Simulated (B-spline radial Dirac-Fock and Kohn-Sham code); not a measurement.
Core and valence levels of Pa⁸⁶⁺

System: Pa⁸⁶⁺ in the configuration [He] 2s2 2p1; nuclear rms radius 5.6995 fm (A = 231).

Calculated with a radial atomic solver, using Dirac-Fock ΔSCF + Breit + QED. No correlation. Energies are counted from the vacuum level.

All terms are in eV, carry their sign (relaxation lowers the binding energy) and add up to the binding energy; ⟨r⟩ is the mean radius of the orbital in the initial state.

```csv
subshell,−ε (Koopmans),relaxation,Gaunt,retardation,self-energy,vacuum polarisation,binding energy,⟨r⟩ (bohr)
1s,124993.8,-10.58,-375.75,10.52,-330.66,81.15,124368.5,0.014
2s,31184.2,-0.89,-46.98,3.93,-57.91,13.58,31096.0,0.056
2p,28255.2,-0.87,-53.09,13.59,-6.69,0.47,28208.6,0.054
```

For the deepest level, K (1s), the Breit terms make up -0.294 % of the binding energy, QED -0.201 % and orbital relaxation -0.009 %.

Going to the tabulated ground configuration of the next ion removes an electron from L2,3 (2p), computed at 28208.6 eV. NIST lists 30800 ± 240 eV as the ionisation energy of this species (theoretical), +2591.38 eV from the computed value. Where a p, d or f shell is open in either ion the computed value averages over both j values and all terms, while the table refers to the lowest levels; that difference holds spin-orbit splitting (largest in heavy or highly charged ions), term energies where several electrons share open shells, and correlation, and it can reach 10 % or more.
